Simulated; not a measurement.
The gradient vanishes at this geometry of [SH2F]+.

```xyz
4

S      0.0503     0.0870     0.0000
H      1.3743    -0.0406     0.0000
H     -0.7223     1.1699     0.0000
F     -0.7023    -1.2163     0.0000
```
Charge +1, spin multiplicity 1.

Problem. Is this stationary point a minimum or a saddle point for Hartree-Fock/def2-TZVP, restricted as run? Give the evidence from the Hessian.

Solution. First-order saddle, 1433i cm⁻¹. Modes (cm⁻¹): 1433i, 863, 1051, 1179, 2763, 2849. The lowest imaginary mode moves mainly H2, H3. Stepping along it and relaxing lowers the energy by 50.0 kcal/mol: the bonds are kept, in a shape that is pyramidal, angles summing to 294° (that point against this one: the H–S–H angle smaller by 36°), and the point group is then Cs (minimum).
